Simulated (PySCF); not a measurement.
# Working out the ionisation energy of Rn

Rn [Rn] (1S) → Rn⁺ [Xe] 4f14 5d10 6s2 6p5 (2P). Computed with PySCF 2.14 in x2c-TZVPPall, with the spin-free X2C one-electron Hamiltonian (Gaussian nucleus). Frozen: [Kr] 4d10 4f14. Energies in hartree (1 hartree = 27.21139 eV):

| part | Rn (lower) | Rn⁺ (upper) |
| --- | --- | --- |
| UHF | -23556.050777 | -23555.654893 |
| CCSD correlation | -0.595827 | -0.569516 |
| (T) | -0.011688 | -0.010013 |

Q: What does Hartree-Fock give?

A: (-23555.654893) − (-23556.050777) = 0.395884 hartree = 10.773 eV.

Q: What do CCSD and CCSD(T) give?

A: The CCSD correlation energies differ by 0.026311 hartree = 0.716 eV and the triples by 0.001675 hartree = 0.046 eV, so CCSD gives 11.489 eV and CCSD(T) 11.535 eV.

A first-order spin-orbit estimate adds -1.121 eV to CCSD(T) (valence and next inner shell), giving 10.414 eV against 10.748 eV (measured; NIST Atomic Spectra Database, ionization energies).

What remains against the reference includes basis incompleteness, the frozen core and higher excitations.
